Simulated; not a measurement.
`CC(Cl)BCl` + `[AlH2][NH][SiH3]` → `[SiH3][NH][AlH][BH]Cl` + `CCCl` at 298.15 K and 1 bar (formal exchange of groups at a B–C bond).

Isolated molecules relaxed with PBE0-D4/def2-TZVP; ΔE leaves out vibrations. CCSD(T)/CBS adds triple-zeta CCSD(T) − MP2 to the extrapolated MP2 energy (def2 sets, frozen cores). One conformer a species, not always the lowest. Close contacts that the SMILES don't draw, and that count in the energies: B···Cl 2.43 Å in `CC(Cl)BCl`.

```tsv
species	CCSD(T)/CBS energy (Eh)	H − E (kJ/mol)	S (J/(mol·K))
`CC(Cl)BCl`	-1023.50537	204.5	339.6
`[AlH2][NH][SiH3]`	-589.44550	161.8	314.0
`[SiH3][NH][AlH][BH]Cl`	-1074.04221	187.3	393.3
`CCCl`	-538.89655	188.1	274.6
```

H − E and S are ideal-gas, rigid-rotor, harmonic terms from PBE0-D4/def2-TZVP, for one conformer and one mirror image of each species. 1 Eh = 2625.50 kJ/mol, R = 8.31446 J/(mol·K).

Problem. By hand: ΔE, ΔH, ΔS and ΔG.

Solution. ΔE = (-1074.04221) + (-538.89655) − (-1023.50537) − (-589.44550) = 0.01211 Eh = 31.8 kJ/mol. Δ(H − E) = 187.3 + 188.1 − 204.5 − 161.8 = 9.1, so ΔH = 40.9 kJ/mol. ΔS = 393.3 + 274.6 − 339.6 − 314.0 = 14.3 J/(mol·K). ΔG = 40.9 − 298.15 × (14.3)/1000 = 36.6 kJ/mol.

Problem. By hand: the equilibrium constant, and the temperature at which ΔG would vanish if ΔH and ΔS stayed fixed.

Solution. log₁₀ K = −ΔG/(RT ln 10) = -6.4. ΔG = 0 at ΔH/ΔS = 2860 K, far beyond where these terms or the molecules hold.

The number of gas molecules stays the same, so ΔS is small and ΔH decides. A doubt of 5 kJ/mol in ΔE shifts log₁₀ K by 0.9 here. Other conformers and mirror images would add mixing entropy, several J/(mol·K) or more a flexible species. Modes under 60 cm⁻¹, often nearly free rotors, make the harmonic entropy too high. These are equilibria of isolated gas molecules and say nothing of rates. Largest T1 diagnostic: 0.013 (customary marks: 0.02 for closed shells, 0.045 for open ones).

Wall-clock times of runs on species here (8 to 11 atoms): PBE0-D4/def2-TZVP relaxation (4 runs), 12 to 51 s each; PBE0-D4/def2-TZVP vibrational analysis (4 runs), 52 s to 2.7 min each. They ran on 2 to 4 threads of various AMD EPYC and Arm Neoverse processors. The hosts were shared, so the times are rough. The program was a development build.
